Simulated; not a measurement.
Ir4+, configuration [Xe] 4f14 5d3 6d2 (not the ground configuration). All-electron calculation, scalar-relativistic Kohn-Sham, PBE, spin-polarised, spherical densities, finite nucleus; open shells are filled with parallel spins first (spin-orbit coupling, left out, can overturn this in heavy ions); Fermi nuclear charge, rms radius 5.4032 fm. Program: a radial shooting solver on a logarithmic mesh with Libxc functionals.

Radial electron density D(r) = 4 pi r^2 rho(r):

| r (bohr) | D(r) (e/bohr) | spin D(r) |
|---|---|---|
| 0.001211 | 12.24 | -0.000142 |
| 0.001409 | 15.27 | -0.000177 |
| 0.001641 | 18.94 | -0.000218 |
| 0.00191 | 23.36 | -0.000268 |
| 0.002224 | 28.61 | -0.000326 |
| 0.002589 | 34.76 | -0.000393 |
| 0.003038 | 42.23 | -0.000474 |
| 0.003536 | 50.25 | -0.000558 |
| 0.004117 | 59.04 | -0.000649 |
| 0.004793 | 68.36 | -0.000743 |
| 0.00558 | 77.84 | -0.000837 |
| 0.006496 | 86.93 | -0.000926 |
| 0.007623 | 95.37 | -0.00101 |
| 0.008874 | 101.6 | -0.00108 |
| 0.01033 | 105.3 | -0.00114 |
| 0.01203 | 106.2 | -0.00121 |
| 0.014 | 104.3 | -0.00127 |
| 0.0163 | 100.6 | -0.00131 |
| 0.01898 | 96.46 | -0.00122 |
| 0.02227 | 94.15 | -0.000699 |
| 0.02592 | 96.16 | 0.000868 |
| 0.03018 | 103.6 | 0.00472 |
| 0.03513 | 115.7 | 0.0130 |
| 0.0409 | 129.6 | 0.0287 |
| 0.04761 | 140.3 | 0.0559 |
| 0.05588 | 143.1 | 0.101 |
| 0.06505 | 136.0 | 0.160 |
| 0.07573 | 123.3 | 0.231 |
| 0.08816 | 112.8 | 0.297 |
| 0.1026 | 111.7 | 0.333 |
| 0.1195 | 120.6 | 0.313 |
| 0.1402 | 131.1 | 0.216 |
| 0.1632 | 129.7 | 0.0804 |
| 0.19 | 112.5 | -0.0217 |
| 0.2212 | 88.26 | 0.00236 |
| 0.2575 | 72.27 | 0.194 |
| 0.2998 | 72.19 | 0.475 |
| 0.3518 | 81.18 | 0.664 |
| 0.4096 | 83.54 | 0.572 |
| 0.4768 | 72.94 | 0.249 |
| 0.5551 | 54.43 | -0.0329 |
| 0.6462 | 37.33 | 0.0702 |
| 0.7523 | 26.57 | 0.723 |
| 0.8758 | 20.97 | 1.75 |
| 1.028 | 16.82 | 2.72 |
| 1.196 | 12.48 | 3.07 |
| 1.393 | 7.968 | 2.72 |
| 1.622 | 4.308 | 1.94 |
| 1.888 | 2.066 | 1.23 |
| 2.198 | 1.103 | 0.877 |
| 2.579 | 0.9167 | 0.876 |
| 3.002 | 0.9522 | 0.947 |
| 3.495 | 0.8312 | 0.831 |
| 4.069 | 0.5342 | 0.534 |
| 4.737 | 0.2481 | 0.248 |
| 5.514 | 0.08224 | 0.0822 |
| 6.471 | 0.01685 | 0.0168 |
| 7.534 | 0.002330 | 0.00233 |
| 8.77 | 0.0001918 | 0.000192 |

D(r) has 5 maxima, at r = 0.0116, 0.0537, 0.149, 0.390, 2.98 bohr, and minima at 0.0226, 0.0963, 0.277, 2.54 bohr, inside which lie 1.90, 11.01, 29.93, 71.30 electrons.

The run behind this took 0.42 s on one thread (processor not recorded).
